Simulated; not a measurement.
Nb5+, configuration [Kr]. All-electron calculation, Dirac Kohn-Sham, PBE, spin-unpolarised, spherical densities, finite nucleus; Fermi nuclear charge, rms radius 4.324 fm. Program: a radial shooting solver on a logarithmic mesh with Libxc functionals.

Radial electron density D(r) = 4 pi r^2 rho(r):

r (bohr),D(r) (e/bohr)
0.002327,3.445
0.002645,4.285
0.003006,5.311
0.003417,6.556
0.003883,8.056
0.004413,9.847
0.005056,12.11
0.005747,14.61
0.006531,17.49
0.007423,20.76
0.008437,24.40
0.009589,28.36
0.0109,32.54
0.01239,36.82
0.01408,41.01
0.016,44.87
0.01819,48.13
0.02067,50.55
0.02349,51.89
0.0267,52.03
0.03035,51.03
0.03449,49.14
0.0392,46.86
0.04455,44.87
0.05063,43.92
0.05755,44.65
0.06541,47.35
0.07494,52.03
0.08517,57.16
0.0968,61.51
0.11,63.56
0.125,62.25
0.1421,57.56
0.1615,50.73
0.1836,43.96
0.2086,39.59
0.2371,38.97
0.2695,41.70
0.3063,45.63
0.3482,47.87
0.3957,46.21
0.4497,40.27
0.5111,31.56
0.5809,22.63
0.6603,15.72
0.7504,11.79
0.8529,10.32
0.9694,9.964
1.111,9.337
1.262,7.884
1.435,5.788
1.63,3.637
1.853,1.936
2.106,0.8651
2.394,0.3192
2.721,0.09488
3.092,0.02206
3.514,0.003893
3.994,0.0005049

D(r) has 3 maxima, at r = 0.0254, 0.112, 0.354 bohr, and minima at 0.0515, 0.226 bohr, inside which lie 2.06, 11.03 electrons.

Cost: the calculation behind this took 0.12 s of wall time on one thread (processor not recorded).
